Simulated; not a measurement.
`C[O][SnH]([NH2])[O]C` + CH₄ → `C[O][SnH]([CH3])[NH2]` + CH₃OH  (formal exchange of groups at the Sn–O bond)

Gas-phase electronic energies from the program, PBE0-D4/def2-TZVP geometries. CBS: MP2 limit from def2 TZ/QZ plus the TZ coupled-cluster correction, frozen cores. This one scheme is used for every species. DFT in def2-TZVPP. B3LYP here is the variant with VWN-RPA as its local correlation; programs differ in this. Elements past krypton have def2 core potentials. For Sn outer-core shells are correlated without core-valence functions, which leaves a few kJ/mol of doubt a bond. One conformer a species, not always the lowest.

`C[O][SnH]([NH2])[O]C`:

```xyz
15

C    -2.553   -0.627   -0.387
O    -1.711   -0.572    0.741
Sn    0.231   -0.591    0.530
N     1.091    0.151    2.181
O     0.478    0.712   -0.910
C     1.772    1.071   -1.326
H    -2.494   -1.596   -0.902
H    -2.327    0.162   -1.114
H    -3.583   -0.493   -0.046
H     0.859   -2.120    0.104
H     0.556    0.894    2.611
H     1.300   -0.539    2.889
H     1.682    1.851   -2.088
H     2.316    0.228   -1.777
H     2.382    1.469   -0.506
```

CH₄:

Cartesian coordinates in Å:
```
C 0.000 0.000 0.000
H 0.129 0.890 -0.615
H -0.994 0.008 0.447
H 0.753 -0.009 0.788
H 0.112 -0.889 -0.620
```

`C[O][SnH]([CH3])[NH2]`:

Cartesian coordinates in Å:
```
C -1.967 1.049 0.694
O -1.312 0.446 -0.386
Sn 0.234 -0.747 -0.058
C 1.901 0.470 0.459
N 0.622 -1.703 -1.786
H -2.844 1.587 0.319
H -1.335 1.780 1.220
H -2.323 0.321 1.439
H -0.272 -1.887 1.114
H 1.695 1.016 1.380
H 2.786 -0.150 0.600
H 2.086 1.185 -0.343
H -0.139 -2.286 -2.107
H 0.869 -1.080 -2.545
```

CH₃OH:

Cartesian coordinates in Å:
```
C 0.198 0.060 0.290
O -0.910 0.180 -0.572
H 0.001 0.695 1.155
H 1.130 0.401 -0.177
H 0.340 -0.967 0.647
H -0.758 -0.369 -1.343
```

Q: Is it downhill or uphill in electronic energy at CCSD(T)/CBS, and by how much? (Estimate.)

A: The calculation gave: Uphill: ΔE = +0.45 eV.

Q: What do these levels give: PBE0-D4, B3LYP-D4, ωB97X-V, B2PLYP, r2SCAN, PBE0, MP2/def2-TZVPP, SCS-MP2/def2-TZVPP, HF/def2-QZVPP, SCS-MP2/def2-QZVPP, HF/CBS(def2), MP2/CBS(def2)? (Estimate.)

A: The calculation gave: PBE0-D4 0.39, B3LYP-D4 0.49, ωB97X-V 0.46, B2PLYP 0.47, r2SCAN 0.48, PBE0 0.37, MP2/def2-TZVPP 0.42, SCS-MP2/def2-TZVPP 0.45, HF/def2-QZVPP 0.50, SCS-MP2/def2-QZVPP 0.47, HF/CBS(def2) 0.51, MP2/CBS(def2) 0.44 eV.

Largest T1 diagnostic among the species: 0.013.

In def2-TZVPP, CCSD(T) changes the Hartree–Fock value by −0.07 eV (the triples alone add +0.01 eV) and MP2 changes it by −0.07 eV. From PBE to PBE0 (25 % exact exchange), in def2-TZVPP and without D4, ΔE moves by −0.03 eV.

Wall-clock times of runs on species here (5 to 15 atoms): PBE0-D4/def2-TZVPP single point (4 runs), 0.25 to 6 s each on 2 threads, plus one NVIDIA H100 GPU for 2 of the runs; B3LYP-D4/def2-TZVPP single point (4 runs), 0.4 to 9 s each on 2 threads, plus one NVIDIA H100 GPU for 2 of the runs; CCSD(T)/def2-TZVPP single point (4 runs), 0.55 to 24 s each on 2 threads, plus one NVIDIA H100 GPU for 2 of the runs; MP2/def2-QZVPP single point (2 runs), 3.5 to 10 s each on one NVIDIA H100 GPU, with 2 threads; PBE0-D4/def2-TZVP relaxation (4 runs), 0.85 to 36 s each on 2 threads, plus one NVIDIA H100 GPU for 2 of the runs; CCSD(T)/def2-QZVPP single point (2 runs), 4.8 to 87 s each on 2 threads. The processor was AMD EPYC 7R13 (where recorded). Some hosts and some GPUs were shared, and the program was a development build.
